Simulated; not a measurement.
Reactions of C$_{4}$H$_{5}$NO (`Cc1ccon1`).

Gas-phase electronic energies from the program, PBE0-D4/def2-TZVP geometries. CBS: MP2 limit from def2 TZ/QZ plus the TZ coupled-cluster correction, frozen cores. This one scheme is used for every species, atoms too. DFT in def2-TZVPP. Open shells (•) are unrestricted, without spin–orbit coupling. Spin–orbit coupling would lower the free atoms: a little for C, O. Bonds to As are less sure, by a few kJ/mol each and by 10 to 20 or more in all where they break to atoms, as the def2 sets lack core-valence functions. Scalar relativity is left out up to krypton. Each species was taken in one conformer, which may not be the lowest.

```json
{"reaction": "`Cc1ccon1` → `[CH2]` (triplet) + `c1cnoc1`", "ωB97M-V (kJ/mol)": "458"}
{"reaction": "`Cc1ccon1` → `C=C1COC1=N`", "ωB97M-V (kJ/mol)": "36"}
{"reaction": "`Cc1ccon1` → 4 C• + 5 H• + N• + O•", "ωB97M-V (kJ/mol)": "4833"}
{"reaction": "`Cc1ccon1` → `N#CCC1CO1`", "ωB97M-V (kJ/mol)": "21"}
{"reaction": "`Cc1ccon1` → `C#CNC(C)=O`", "ωB97M-V (kJ/mol)": "31"}
{"reaction": "`Cc1ccon1` + H₂ → `c1cnoc1` + CH₄", "ωB97M-V (kJ/mol)": "-48"}
{"reaction": "`Cc1ccon1` + `O[AsH2]` → `CO[AsH2]` + `c1cnoc1`", "ωB97M-V (kJ/mol)": "63"}
{"reaction": "`Cc1ccon1` + `[SiH3]OBS` → `CSBO[SiH3]` + `c1cnoc1`", "ωB97M-V (kJ/mol)": "28"}
{"reaction": "`Cc1ccon1` → `Cc1ccno1`", "ωB97M-V (kJ/mol)": "-4"}
```

(1) Give the CCSD(T)/CBS values in the same order. (Estimate.)

Largest T1 diagnostic: 0.016, for `c1cnoc1`.

Answers

(1) The program gave: 455, 37, 4796, 17, 29, -48, 65, 27, -4 kJ/mol.

Wall-clock times of runs on species here (2 to 12 atoms): PBE0-D4/def2-TZVPP single point (13 runs), 0.05 to 3.9 s each; wB97M-V/def2-TZVPP single point (13 runs), 0.15 to 16 s each; PBE0-D4/def2-TZVP relaxation (13 runs), 0.15 to 35 s each; PBE0-D4/def2-TZVP vibrational analysis (11 runs), 0.15 s to 3 min each. They ran on 2 to 4 threads of various AMD EPYC, Arm Neoverse and Intel Xeon processors (where recorded). Some hosts were shared, so the times are rough. The program was a development build.
